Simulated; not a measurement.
The numbers below are computed, except where a source is named.
Task: All-electron atom: Og7+ in [Hg] 5f14 6p(1/2: 2, 3/2: 3) 6d10 7s2 (not the ground configuration). Code: a radial shooting solver on a logarithmic mesh with Libxc functionals. Model: Dirac Kohn-Sham, relativistic LDA (MacDonald-Vosko exchange, VWN5 correlation), spin-unpolarised, spherical densities, finite nucleus; Fermi nuclear charge, rms radius 6.14 fm (estimated from 0.836 A^(1/3) + 0.57 fm). Some entries of the table are withheld. Estimate them.

| orbital | occ. | eigenvalue (hartree) | r(max) (bohr) |
|---|---|---|---|
| 1s1/2 | 2 | -8066.421 | 0.004554 |
| 2s1/2 | 2 | -1687.323 | 0.03129 |
| 2p1/2 | 2 | -1653.378 | 0.01945 |
| 2p3/2 | 4 | -1122.348 | 0.03260 |
| 3s1/2 | 2 | -461.1135 | 0.09102 |
| 3p1/2 | 2 | -442.8710 | 0.08199 |
| 3p3/2 | 4 | -312.9810 | 0.1072 |
| 3d3/2 | 4 | -282.9188 | (1) |
| 3d5/2 | 6 | -262.1884 | (2) |
| 4s1/2 | 2 | -138.0560 | 0.2020 |
| 4p1/2 | 2 | -128.6772 | 0.1955 |
| 4p3/2 | 4 | -90.94313 | 0.2412 |
| 4d3/2 | 4 | -76.06211 | 0.2270 |
| 4d5/2 | 6 | -70.31573 | 0.2383 |
| 4f5/2 | 6 | -50.75976 | 0.1929 |
| 4f7/2 | 8 | -49.03112 | 0.1976 |
| 5s1/2 | 2 | -40.48791 | 0.3993 |
| 5p1/2 | 2 | -36.10049 | 0.4003 |
| 5p3/2 | 4 | -24.80115 | 0.4842 |
| 5d3/2 | 4 | -18.33604 | 0.4954 |
| 5d5/2 | 6 | -16.79291 | 0.5178 |
| 6s1/2 | 2 | -11.12486 | (3) |
| 6p1/2 | 2 | -9.38988 | (4) |
| 5f5/2 | 6 | -8.98658 | 0.5413 |
| 5f7/2 | 8 | -8.62450 | 0.5527 |
| 6p3/2 | 3 | -6.63086 | (5) |
| 6d3/2 | 4 | -4.46404 | 1.101 |
| 6d5/2 | 6 | -4.17869 | 1.158 |
| 7s1/2 | 2 | -3.77508 | 1.560 |

Result: 
(1) 3d3/2 r(max) (bohr): 0.08055
(2) 3d5/2 r(max) (bohr): 0.08653
(3) 6s1/2 r(max) (bohr): 0.7721
(4) 6p1/2 r(max) (bohr): 0.7996
(5) 6p3/2 r(max) (bohr): 0.9791

The calculation behind this needed 0.22 s on one thread (processor not recorded).
